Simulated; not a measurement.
One start relaxed at several levels (unnamed code in def2-TZVP; the program runs unrestricted): [GeCl4]+, multiplicity 4.

```xyz
5

Cl    -0.9837    -1.5288    -1.1387
Ge     0.0107     0.0318     0.0060
Cl     2.0641    -0.4556     0.1152
Cl    -0.2612     1.8886    -0.9583
Cl    -0.8300     0.0639     1.9758
```
Charge +1, spin multiplicity 4.

Bonds are judged by distance (1.2 times the sum of covalent radii, 1.32 for bridging hydrogen, 1.5 where pieces are held stiffly; atoms across a flat four-ring of two O, N, S or halogen bridges, and doubly bridged s-block atoms, are not joined).

The multiplicity alone is fixed; the levels may sit in different spatial states.

```csv
level,first stationary point,lowering from it (kcal/mol),final structure,point group,Cl–Ge bonds (Å),lowest mode (cm⁻¹),"rough cost (core-s, shared machine)"
PBE,minimum,0.0,"same bonds, four-coordinate with largest angles of 177° and 108°, with two short Cl···Cl contacts of 2.72 Å",C2,2.253 to 2.361,60,500
r2SCAN,minimum,0.0,"same bonds, four-coordinate with largest angles of 174° and 108°, with two short Cl···Cl contacts of 2.70 Å",C2,2.218 to 2.336,69,1000
B3LYP (VWN5),minimum,0.0,"same bonds, four-coordinate with largest angles of 178° and 108°, with two short Cl···Cl contacts of 2.73 Å",C2,2.246 to 2.373,62,900
PBE0,minimum,0.0,(withheld),C2,(withheld),68,800
```

### Question
Estimate the withheld PBE0 entries.

### Answer

- PBE0, final structure: same bonds, four-coordinate with largest angles of 174° and 108°, with two short Cl···Cl contacts of 2.66 Å
- PBE0, Cl–Ge bonds (Å): 2.213 to 2.329

At the end point <S²> = 3.76.
PBE: At this level the state lies 60.6 kcal/mol above the end found at multiplicity 2.
r2SCAN: At this level the state lies 63.4 kcal/mol above the end found at multiplicity 2.
B3LYP (VWN5): At this level the state lies 64.3 kcal/mol above the end found at multiplicity 2.
PBE0: At this level the state lies 69.2 kcal/mol above the end found at multiplicity 2.
